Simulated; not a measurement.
## Counterpoise correction, worked out

The pair of C4H4S (SMILES c1ccsc1, atoms 1–9) and C3H6O2 (SMILES COC(C)=O, atoms 10–20), both closed shells, in one local arrangement (a lower one may exist), relaxed at PBE0-D4/def2-TZVP:

```
atom    x (Å)    y (Å)    z (Å)
  C1  -0.2861  -0.5791  -3.3316
  C2  -1.0663   0.4025  -2.6694
  C3  -0.4399   0.9182  -1.5737
  S4   1.0958   0.2110  -1.3508
  C5   0.9158  -0.7867  -2.7224
  H6  -0.6020  -1.1072  -4.2216
  H7  -2.0512   0.7133  -2.9918
  H8  -0.7915   1.6582  -0.8714
  H9   1.7018  -1.4674  -3.0112
 C10  -1.4043  -0.9088   1.6176
 O11  -0.0983  -0.7081   2.1509
 C12   0.3664   0.5435   2.0858
 C13   1.7652   0.6310   2.6103
 O14  -0.2676   1.4648   1.6410
 H15  -2.1258  -0.2593   2.1151
 H16  -1.4146  -0.7004   0.5467
 H17  -1.6414  -1.9542   1.8021
 H18   1.8692   0.0644   3.5356
 H19   2.0322   1.6735   2.7645
 H20   2.4428   0.1910   1.8746
```

Program: an electronic-structure code. Basis: def2-TZVPPD. Cores are frozen in the correlated methods.

MP2 total energies in eV:

| system | geometry | basis functions | energy |
| --- | --- | --- | --- |
| pair | pair | all | -22316.75608 |
| C4H4S | as in the pair | all (partner as ghosts) | -15026.04874 |
| C3H6O2 | as in the pair | all (partner as ghosts) | -7290.53448 |
| C4H4S | as in the pair | its own | -15026.01609 |
| C3H6O2 | as in the pair | its own | -7290.51445 |
| C4H4S | free (PBE0-D4 minimum) | its own | -15026.01759 |
| C3H6O2 | free (PBE0-D4 minimum) | its own | -7290.51725 |

**Question.** Work out the interaction energy with and without the counterpoise correction, the superposition error, and the binding energy from the relaxed fragments.

**Answer.** Without correction: -22316.75608 − (-15026.01609) − (-7290.51445) = -0.22554 eV.
With correction (each fragment in the whole basis): -22316.75608 − (-15026.04874) − (-7290.53448) = -0.17286 eV = -3.99 kcal/mol.
The superposition error is the difference, 0.05268 eV, 23 % of the uncorrected value: each fragment borrows its partner's functions.
Deformation from the free shapes: 0.00150 eV for C4H4S and 0.00280 eV for C3H6O2.
Binding energy from relaxed fragments: -0.17286 + 0.00150 + 0.00280 = -0.16856 eV = -3.89 kcal/mol (electronic, without zero-point energy; negative means bound). For comparison, the corrected interaction energy by CCSD(T) at an estimated basis limit (MP2 extrapolated from triple and quadruple zeta, plus CCSD(T) − MP2 in triple zeta) is -0.170 eV.

No T1 diagnostic of these runs exceeds 0.015. The restricted Hartree–Fock reference is unstable towards an unrestricted one at one or more of these structures.

For scale, one of the runs: CCSD(T)/def2-TZVPPD, 560 basis functions, launched by `dft run in.yaml --threads 10 --pin off --events-out ev --progress --plain --max-ram 110592MiB --backend cuda --devices 0, --max-vram 75GiB`. Hardware: 10 CPU threads of an AMD EPYC 7R13 and one NVIDIA H100, shared host. Wall time 43 s; peak host memory 1.7 GiB.
